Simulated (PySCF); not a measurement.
Isomers of C5H11Al. The calculation used TDDFT CAM-B3LYP/def2-SVPD, vertical, gas phase, core orbitals frozen in the response (PySCF 2.14.0, density-fitted response routines). Geometries: PBE0-D3(BJ)/def2-SVP; one conformer of each isolated species. Triplets are in the Tamm–Dancoff approximation.

Problem. Rank by computed lowest singlet excitation energy, lowest first.
A. `C[C@H]1C[CH2][AlH][CH2]1`
B. `[CH3][Al]1[CH2]CC[CH2]1`
C. `[CH]1([AlH][CH2]C)CC1`
D. `C=C[CH2][AlH][CH2]C`
E. `C[C]1([AlH2])CCC1`
F. `C=[CH][AlH][CH](C)C`

Solution. E (4.48 eV), F (4.64 eV), A (4.76 eV), B (4.99 eV), C (5.12 eV), D (5.27 eV).

| SMILES | S1 (eV) | HOMO (eV) | gap (eV) | first f ≥ 0.01 (nm) | α (au) | T1 (eV) | S1 mainly |
| --- | --- | --- | --- | --- | --- | --- | --- |
| C[C]1([AlH2])CCC1 | 4.48 | -8.34 | 7.87 | 172 | 86.6 | 4.19 | H→L (97%) |
| C=[CH][AlH][CH](C)C | 4.64 | -8.41 | 8.02 | 202 | 90.1 | 3.98 | H→L (94%) |
| C[C@H]1C[CH2][AlH][CH2]1 | 4.76 | -8.36 | 8.30 | 195 | 85.5 | 4.48 | H→L (97%) |
| [CH3][Al]1[CH2]CC[CH2]1 | 4.99 | -8.13 | 8.55 | 210 | 84.1 | 4.70 | H→L+1 (70%) |
| C[CH2][AlH][CH]1CC1 | 5.12 | -8.54 | 8.60 | 189 | 86.2 | 4.86 | H→L (96%) |
| C=C[CH2][AlH][CH2]C | 5.27 | -7.97 | 8.33 | 235 | 89.5 | 3.68 | H→L (95%) |

H and L stand for HOMO and LUMO.

Mean S1 by what the SMILES shows (count): a double or triple bond but no aromatic ring 4.96 eV (2); single bonds only 4.84 eV (4).

- `C[C]1([AlH2])CCC1`: Löwdin shares by element: HOMO carbon 50% or more, aluminium 18% (atoms not listed hold the other 32%); LUMO aluminium 55%, hydrogen 19% or more, carbon 5% or more (atoms not listed hold the other 20%).
- `C=[CH][AlH][CH](C)C`: Löwdin shares by element: HOMO carbon 53% or more, aluminium 18% (atoms not listed hold the other 30%); LUMO aluminium 41%, carbon 39% or more (atoms not listed hold the other 20%).
- `C[C@H]1C[CH2][AlH][CH2]1`: Löwdin shares by element: HOMO carbon 57% or more, aluminium 19% (atoms not listed hold the other 24%); LUMO aluminium 59%, carbon 18% or more, hydrogen 12% or more.
- `[CH3][Al]1[CH2]CC[CH2]1`: Löwdin shares by element: HOMO carbon 58% or more, aluminium 18% (atoms not listed hold the other 24%); LUMO aluminium 61%, carbon 12% or more, hydrogen 4% or more (atoms not listed hold the other 22%).
- `C[CH2][AlH][CH]1CC1`: Löwdin shares by element: HOMO carbon 51% or more, aluminium 16% (atoms not listed hold the other 33%); LUMO aluminium 54%, carbon 17% or more, hydrogen 10% or more (atoms not listed hold the other 18%).
- `C=C[CH2][AlH][CH2]C`: Löwdin shares by element: HOMO carbon 70% or more, aluminium 13% (atoms not listed hold the other 16%); LUMO carbon 63% or more, aluminium 13% (atoms not listed hold the other 24%).

Cost: 6 timed runs behind this (TDDFT CAM-B3LYP/def2-SVPD; inputs of 17 atoms) needed 2.8 to 13 min of wall time each (median 8.1 min), on one thread of Intel Xeon at 2.5 GHz (where recorded). Some hosts were shared, so the times are rough.
